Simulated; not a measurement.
Reactions of Cl$_{2}$F$_{2}$H$_{2}$SSi$_{2}$, SMILES `F[SiH](F)S[SiH](Cl)Cl`.

Gas-phase electronic energies from the program, PBE0-D4/def2-TZVP geometries. CCSD(T)/CBS is the MP2 limit (def2-TZVPP, def2-QZVPP) plus CCSD(T) − MP2 in def2-TZVPP, frozen cores. This one scheme is used for every species. Functionals use def2-TZVPP. Each species was taken in one conformer, which may not be the lowest.

```json
{"reaction": "`F[SiH](F)S[SiH](Cl)Cl` + `C=C[SiH2]S` → `C=C[SiH2]S[SiH](Cl)Cl` + `F[SiH](F)S`", "CCSD(T)/CBS(def2) (kJ/mol)": "?"}
{"reaction": "`F[SiH](F)S[SiH](Cl)Cl` + `N[SiH](O)O` → `O[SiH](O)N[SiH](F)F` + `S[SiH](Cl)Cl`", "CCSD(T)/CBS(def2) (kJ/mol)": "?"}
{"reaction": "`F[SiH](F)S[SiH](Cl)Cl` + H₂ → `F[SiH](F)S[SiH2]Cl` + HCl", "CCSD(T)/CBS(def2) (kJ/mol)": "?"}
{"reaction": "`F[SiH](F)S[SiH](Cl)Cl` → `F[Si]F` + `S[SiH](Cl)Cl`", "CCSD(T)/CBS(def2) (kJ/mol)": "208"}
{"reaction": "`F[SiH](F)S[SiH](Cl)Cl` + `O[SiH2]O` → `O[SiH2]O[SiH](F)F` + `S[SiH](Cl)Cl`", "CCSD(T)/CBS(def2) (kJ/mol)": "-76"}
{"reaction": "`F[SiH](F)S[SiH](Cl)Cl` + `O[SiH2]S` → `F[SiH](F)O[SiH2]S` + `S[SiH](Cl)Cl`", "CCSD(T)/CBS(def2) (kJ/mol)": "-73"}
{"reaction": "`F[SiH](F)S[SiH](Cl)Cl` + `[CH3][AlH][OH]` → `[CH3][AlH][O][SiH](F)F` + `S[SiH](Cl)Cl`", "CCSD(T)/CBS(def2) (kJ/mol)": "-89"}
{"reaction": "`F[SiH](F)S[SiH](Cl)Cl` → `Cl[Si]Cl` + `F[SiH](F)S`", "CCSD(T)/CBS(def2) (kJ/mol)": "209"}
{"reaction": "`F[SiH](F)S[SiH](Cl)Cl` + `N[SiH](O)O` → `O[SiH](O)N[SiH](Cl)Cl` + `F[SiH](F)S`", "CCSD(T)/CBS(def2) (kJ/mol)": "-15"}
{"reaction": "`F[SiH](F)S[SiH](Cl)Cl` + NH₃ → `N[SiH](Cl)Cl` + `F[SiH](F)S`", "CCSD(T)/CBS(def2) (kJ/mol)": "-4"}
```

(1) Fill in the missing values. (An estimate is asked.)

Largest T1 diagnostic: 0.015, for `F[Si]F`.

Results:

(1) Computed: `F[SiH](F)S[SiH](Cl)Cl` + `C=C[SiH2]S` → `C=C[SiH2]S[SiH](Cl)Cl` + `F[SiH](F)S`: -10.2 kJ/mol; `F[SiH](F)S[SiH](Cl)Cl` + `N[SiH](O)O` → `O[SiH](O)N[SiH](F)F` + `S[SiH](Cl)Cl`: -22.2 kJ/mol; `F[SiH](F)S[SiH](Cl)Cl` + H₂ → `F[SiH](F)S[SiH2]Cl` + HCl: +75.1 kJ/mol.

Wall-clock times of runs on species here (2 to 13 atoms): PBE0-D4/def2-TZVPP single point (21 runs), 0.05 to 7 s each on 2 to 4 threads, plus one NVIDIA H100 GPU for 4 of the runs; PBE0-D4/def2-TZVP vibrational analysis (15 runs), 0.15 s to 3.6 min each on 2 to 4 threads, plus one NVIDIA H100 GPU for one of the runs. They ran on various AMD EPYC, Arm Neoverse and Intel Xeon processors (where recorded). Some hosts and some GPUs were shared with other jobs. The program was a development build.
